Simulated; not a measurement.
Consider the redistribution: `C=C[SiH]([SiH3])Cl` + `O[SiH](F)S[SiH2]Cl` → `C=C[SiH](Cl)S[SiH2]Cl` + `O[SiH](F)[SiH3]`.

Program: an electronic-structure code. Geometries: PBE0-D4/def2-TZVP. ΔE: electronic, gas phase. CBS: MP2 limit from def2 TZ/QZ plus the TZ coupled-cluster correction, frozen cores. DFT in def2-TZVPP. B3LYP here is the variant with VWN-RPA as its local correlation; programs differ in this. One conformer a species, not always the lowest.

```tsv
level	ΔE (kcal/mol)	difference from CCSD(T)/CBS
PBE-D4	1.7	-0.2
r2SCAN-D4	2.6	0.7
PBE0-D4	1.9	0.0
B3LYP-D4	1.7	-0.2
ωB97X-V	2.0	0.1
ωB97M-V	2.0	0.1
B2PLYP	2.7	0.8
PBE	2.8	0.9
r2SCAN	3.0	1.1
PBE0	2.9	1.0
B3LYP	3.3	1.4
HF/def2-TZVPP	4.2	2.3
MP2/def2-TZVPP	1.5	-0.4
SCS-MP2/def2-TZVPP	1.9	0.0
CCSD/def2-TZVPP	2.5	0.6
CCSD(T)/def2-TZVPP	2.1	0.2
HF/def2-QZVPP	4.3	2.4
MP2/def2-QZVPP	1.4	-0.5
SCS-MP2/def2-QZVPP	1.9	0.0
HF/CBS(def2)	4.3	2.4
MP2/CBS(def2)	1.3	-0.6
CCSD/CBS(def2)	2.3	0.4
CCSD(T)/CBS	1.9	0
```

Largest T1 diagnostic among the species: 0.013.

In def2-TZVPP, CCSD(T) changes the Hartree–Fock value by −2.1 kcal/mol (the triples alone add −0.3 kcal/mol) and MP2 changes it by −2.7 kcal/mol. The D4 term adds −1.7 kcal/mol with B3LYP and −1.0 kcal/mol with PBE0; it sums over pairs of atoms, weighted by their polarisabilities, and B3LYP, whose exchange is more repulsive, gets the larger term.

CCSD(T)/CBS has its own doubt, a few kJ/mol and more with outer-core shells, so smaller differences from it don't rank the levels.

Wall-clock times of runs on species here (9 to 13 atoms): PBE-D4/def2-TZVPP single point (4 runs), 2.2 to 4.2 s each on 2 to 4 threads, plus one NVIDIA H100 GPU for 2 of the runs; PBE0-D4/def2-TZVP vibrational analysis (2 runs), 2.4 to 5 min each on 2 to 4 threads. They ran on AMD EPYC 7R13 or Intel Xeon Platinum 8581C (where recorded). Some hosts and some GPUs were shared with other jobs. The program was a development build.
